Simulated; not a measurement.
The numbers below are computed, except where a source is named.
All-electron atom: the uranium ion U3+ in [Rn] 5f3.

Code: a radial shooting solver on a logarithmic mesh with Libxc functionals. Model: Dirac Kohn-Sham, PBE, spin-unpolarised, spherical densities, finite nucleus; open shells fill j = l - 1/2 first; Fermi nuclear charge, rms radius 5.8571 fm.

Energy parts (eV):
part                       energy
total                  -763648.29
kinetic                 933745.36
electron-nucleus      -1967340.80
Hartree                 282949.06
exchange-correlation    -13001.92

Orbitals (lengths in bohr, moments of r in powers of bohr; r(max) is where P^2 peaks):
orbital,occ.,eigenvalue (eV),r(max),<1/r>
1s1/2,2,-115667.8,0.008131,122.4
2s1/2,2,-21622.30,0.04858,30.96
2p1/2,2,-20873.16,0.03464,30.95
2p3/2,4,-17046.47,0.04357,22.79
3s1/2,2,-5474.734,0.1371,11.27
3p1/2,2,-5128.984,0.1268,11.19
3p3/2,4,-4247.361,0.1446,9.030
3d3/2,4,-3691.329,0.1112,8.934
3d5/2,6,-3512.385,0.1159,8.498
4s1/2,2,-1411.280,0.3051,4.831
4p1/2,2,-1254.499,0.3009,4.724
4p3/2,4,-1024.681,0.3354,3.983
4d3/2,4,-772.7126,0.3232,3.802
4d5/2,6,-730.4262,0.3331,3.650
4f5/2,6,-399.3773,0.2835,3.382
4f7/2,8,-388.3630,0.2878,3.325
5s1/2,2,-330.4912,0.6346,2.141
5p1/2,2,-269.5237,0.6529,2.031
5p3/2,4,-215.2457,0.7247,1.756
5d3/2,4,-125.5690,0.7841,1.533
5d5/2,6,-117.5229,0.8077,1.476
5f5/2,3,-25.8457,1.052,0.9446
5f7/2,0,-24.9759,1.073,0.9216
6s1/2,2,-69.8968,1.353,0.9049
6p1/2,2,-52.1698,1.475,0.8050
6p3/2,4,-43.0489,1.663,0.6967

The highest occupied level is 5f5/2 at -25.846 eV. The electron density at the nucleus is 6.135e+06 e/bohr^3.

Run time: the calculation behind this took 0.14 s of wall time on one thread (processor not recorded).
